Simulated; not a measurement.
Reactions of CH₂FNOSn, SMILES `O=C=[N][SnH2][F]`.

Computed with an electronic-structure code on PBE0-D4/def2-TZVP structures; ΔE is electronic, products minus reactants. CCSD(T)/CBS is the MP2 limit (def2-TZVPP, def2-QZVPP) plus CCSD(T) − MP2 in def2-TZVPP, frozen cores. This one scheme is used for every species, atoms too. Open shells (•) are unrestricted, without spin–orbit coupling. Spin–orbit coupling would lower the free atoms: a little for C, F, O; strongly for Sn. def2 core potentials past Kr. Bonds to Sn are less sure, by a few kJ/mol each and by 10 to 20 or more in all where they break to atoms, as the def2 sets lack core-valence functions. One conformer a species, not always the lowest.

```json
{"reaction": "`O=C=[N][SnH2][F]` + H₂ → `O=C=[N][SnH3]` + H–F", "CCSD/CBS(def2) (kcal/mol)": "8.6", "CCSD(T)/CBS(def2) (kcal/mol)": "9.3"}
{"reaction": "`O=C=[N][SnH2][F]` + H₂S → `[F][SnH2][SH]` + `N=C=O`", "CCSD/CBS(def2) (kcal/mol)": "-2.8", "CCSD(T)/CBS(def2) (kcal/mol)": "-3.2"}
{"reaction": "`O=C=[N][SnH2][F]` + H–F → `[F][SnH2][F]` + `N=C=O`", "CCSD/CBS(def2) (kcal/mol)": "-1.0", "CCSD(T)/CBS(def2) (kcal/mol)": "-1.0"}
{"reaction": "`O=C=[N][SnH2][F]` + `OC(F)(F)F` → `[F][SnH2][O]C(F)(F)F` + `N=C=O`", "CCSD/CBS(def2) (kcal/mol)": "2.7", "CCSD(T)/CBS(def2) (kcal/mol)": "2.2"}
{"reaction": "`O=C=[N][SnH2][F]` + CH₄ → `[CH3][SnH2][N]=C=O` + H–F", "CCSD/CBS(def2) (kcal/mol)": "16.4", "CCSD(T)/CBS(def2) (kcal/mol)": "16.1"}
{"reaction": "`O=C=[N][SnH2][F]` → `[N]=C=O`• + `[F][SnH2]`•", "CCSD/CBS(def2) (kcal/mol)": "95.7", "CCSD(T)/CBS(def2) (kcal/mol)": "98.1"}
{"reaction": "`O=C=[N][SnH2][F]` + HCl → `O=C=[N][SnH2][Cl]` + H–F", "CCSD/CBS(def2) (kcal/mol)": "-8.8", "CCSD(T)/CBS(def2) (kcal/mol)": "-8.9"}
{"reaction": "`O=C=[N][SnH2][F]` → C• + F• + 2 H• + N• + O• + Sn•", "CCSD/CBS(def2) (kcal/mol)": "618.0", "CCSD(T)/CBS(def2) (kcal/mol)": "635.9"}
{"reaction": "`O=C=[N][SnH2][F]` + CH₃OH → `C[O][SnH2][F]` + `N=C=O`", "CCSD/CBS(def2) (kcal/mol)": "6.4", "CCSD(T)/CBS(def2) (kcal/mol)": "5.8"}
{"reaction": "`O=C=[N][SnH2][F]` + H₂O → `[OH][SnH2][F]` + `N=C=O`", "CCSD/CBS(def2) (kcal/mol)": "6.6", "CCSD(T)/CBS(def2) (kcal/mol)": "6.3"}
```

Largest T1 diagnostic: 0.026, for `[N]=C=O`•, so its coupled-cluster energy is less sure.

Wall times of runs on species here (2 to 10 atoms): PBE0-D4/def2-TZVPP single point (20 runs), 0.05 to 6.5 s each on 2 to 4 threads; CCSD(T)/def2-QZVPP single point (10 runs), 0.15 to 87 s each on 2 threads, plus one NVIDIA H100 GPU for one of the runs; MP2/def2-QZVPP single point (10 runs), 3.3 to 11 s each on 2 to 4 threads, plus one NVIDIA H100 GPU for 2 of the runs; PBE0-D4/def2-TZVP vibrational analysis (19 runs), 0.15 to 75 s each on 2 to 4 threads, plus one NVIDIA H100 GPU for one of the runs. They ran on AMD EPYC 7R13 or Arm Neoverse V2 (where recorded). Some hosts and some GPUs were shared, so the times are rough. The program was a development build.
